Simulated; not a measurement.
Charge is removed step by step from the 3d5/2 level of Ra2+, starting from [Ar] 3d(3/2: 4, 5/2: 6) 4s2 4p6 4d10 4f14 5s2 5p6 5d10 6s2 6p6. All-electron calculation, Dirac Kohn-Sham, PBE, spin-unpolarised, spherical densities, point nucleus. Program: a radial shooting solver on a logarithmic mesh with Libxc functionals.

\begin{tabular}{lrrr}
removed (e) & E - E(0) (eV) & eigenvalue (eV) & E minus straight line (eV) \\ \hline
0 & 0.000 & -3061.8 & 0.000 \\
0.1 & 306.63 & -3070.9 & -4.155 \\
0.2 & 614.18 & -3080.1 & -7.394 \\
0.3 & 922.65 & -3089.3 & -9.714 \\
0.4 & 1232.0 & -3098.5 & -11.112 \\
0.5 & 1542.4 & -3107.8 & -11.586 \\
0.6 & 1853.6 & -3117.1 & -11.133 \\
0.7 & 2165.8 & -3126.4 & -9.750 \\
0.8 & 2478.9 & -3135.7 & -7.435 \\
0.9 & 2792.9 & -3145.1 & -4.186 \\
1 & 3107.9 & -3154.4 & 0.000 \\
\end{tabular}

Removing the whole electron costs 3107.9 eV by Delta-SCF, against 3061.8 eV from minus the eigenvalue at the starting occupation. Slater's transition state (half an electron removed) gives 3107.8 eV. Integrating minus the eigenvalue over the occupation (Janak's theorem) gives 3107.9 eV. The mean slope of the eigenvalue, de/dn, is 92.7 eV per electron.

Timing: 11 timed runs behind this took 0.24 to 0.25 s of wall time each (median 0.25 s), on one thread (processor not recorded).
